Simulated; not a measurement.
Reactions of C₂H₁₀GeSi (`[SiH3]C[CH2][GeH3]`).

Calculated with an electronic-structure code (gas phase, PBE0-D4/def2-TZVP geometries, no zero-point term in ΔE). CCSD(T)/CBS adds triple-zeta CCSD(T) − MP2 to the extrapolated MP2 energy (def2 sets, frozen cores). This one scheme is used for every species. DFT in def2-TZVPP. def2 core potentials past Kr. For Br, Ge, I, Mg outer-core shells are correlated without core-valence functions, which leaves a few kJ/mol of doubt a bond. Scalar relativity is left out up to krypton. One conformer a species, not always the lowest.

| reaction | CCSD(T)/CBS(def2) (kJ/mol) |
| --- | --- |
| `[SiH3]C[CH2][GeH3]` + `BS` → `B[S][GeH3]` + `CC[SiH3]` | ? |
| `[SiH3]C[CH2][GeH3]` + `[SiH3]CCBr` → `[SiH3]CC[SiH3]` + `[GeH3][CH2]CBr` | -1 |
| `[SiH3]C[CH2][GeH3]` + `O[SiH2]S[SiH3]` → `[SiH3][S][GeH3]` + `O[SiH2]CC[SiH3]` | 15 |
| `[SiH3]C[CH2][GeH3]` + HI → `[SiH3]CI` + `[CH3][GeH3]` | -14 |
| `[SiH3]C[CH2][GeH3]` + `N=C1O[SiH2]1` → `[GeH3]/[N]=C1\O[SiH2]1` + `CC[SiH3]` | -28 |
| `[SiH3]C[CH2][GeH3]` + `C=N` → `C=N[CH2][GeH3]` + `C[SiH3]` | 4 |
| `[SiH3]C[CH2][GeH3]` + `[OH][AlH][CH2]F` → `F[CH2][AlH][O][SiH3]` + `C[CH2][GeH3]` | -115 |
| `[SiH3]C[CH2][GeH3]` + `C[O][Mg][OH]` → `C[O][Mg][O][SiH3]` + `C[CH2][GeH3]` | -133 |
| `[SiH3]C[CH2][GeH3]` + `NC#CO` → `NC#C[O][GeH3]` + `CC[SiH3]` | ? |
| `[SiH3]C[CH2][GeH3]` + `NC1(F)O[SiH2]1` → `FC1([SiH3])O[SiH2]1` + `NC[CH2][GeH3]` | ? |

**Question.** Fill in the missing values. (Best estimate.)

**Answer.** The calculation gave: `[SiH3]C[CH2][GeH3]` + `BS` → `B[S][GeH3]` + `CC[SiH3]`: -55.6 kJ/mol; `[SiH3]C[CH2][GeH3]` + `NC#CO` → `NC#C[O][GeH3]` + `CC[SiH3]`: -46.8 kJ/mol; `[SiH3]C[CH2][GeH3]` + `NC1(F)O[SiH2]1` → `FC1([SiH3])O[SiH2]1` + `NC[CH2][GeH3]`: +49.6 kJ/mol.

Largest T1 diagnostic: 0.017, for `N=C1O[SiH2]1`.

Wall-clock times of runs on species here (2 to 15 atoms): PBE0-D4/def2-TZVPP single point (28 runs), 0.35 to 7 s each on 2 to 4 threads, plus one NVIDIA H100 GPU for 2 of the runs; PBE0-D4/def2-TZVP vibrational analysis (19 runs), 3.6 s to 3.3 min each on 2 to 4 threads, plus one NVIDIA H100 GPU for one of the runs. They ran on various AMD EPYC, Arm Neoverse and Intel Xeon processors (where recorded). Some hosts and some GPUs were shared, and the program was a development build.
